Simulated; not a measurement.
Input (SVWN5/def2-TZVPD):

Input:
```yaml
crystal:
  periodic: [false, false, false]
  atoms:
    - {symbol: Si, position_ang: [0.80197483, -0.19760247, 0.60595417]}
    - {symbol: H, position_ang: [2.06331240, -0.51011346, -0.15628702]}
    - {symbol: Cl, position_ang: [-0.78182117, 0.19273812, -0.48982772]}
basis:
  gaussian:
    orbitals: def2-TZVPD
hamiltonian:
  xc: {name: SVWN5}
total_charge: 1
magnetization: {spin_polarized: true, initial_magnetization: 1}
output: {forces: true}
```

Output:

```
WARN dft: RAYON_NUM_THREADS=1 ignored (pool sized by the plan → 1); use --threads N
Functional definition: SVWN5
integrals: 0.02 GiB planned
606 factors; their error is unknown
mean field: 0.26 GiB planned
mean field evaluation 1: about -20331.2537 eV, gradient 3.0e1 eV
mean field evaluation 2: about -20288.0218 eV, gradient 8.3e1 eV
mean field evaluation 4: about -20335.4705 eV, gradient 7.4e0 eV
mean field evaluation 8: about -20335.7540 eV, gradient 1.4e-1 eV
mean field evaluation 16: about -20335.7467 eV, gradient 1.0e-5 eV
mean field -20335.74674132 eV, -747.3249086791 hartree, gradient 1.0e-5 eV, S^2 0.752117; 0 other end points of the search recorded, 0 dependent functions left out
the calculation of the forces begins
reference -20335.74677599 eV, -747.3249099535 hartree; 16, 15 occupied and 82, 83 virtual orbitals, 606 factors
Total energy: -20335.74677599 eV, -747.3249099535 hartree
Atom 0 at     0.801975    -0.197602     0.605954 Å, force    -0.468481     0.115905     0.117168 eV/Å
Atom 1 at     2.063312    -0.510113    -0.156287 Å, force     0.244867    -0.060738    -0.216949 eV/Å
Atom 2 at    -0.781821     0.192738    -0.489828 Å, force     0.223614    -0.055167     0.099781 eV/Å
Dipole moment:     0.619576    -0.152801     0.328604 e Å
```
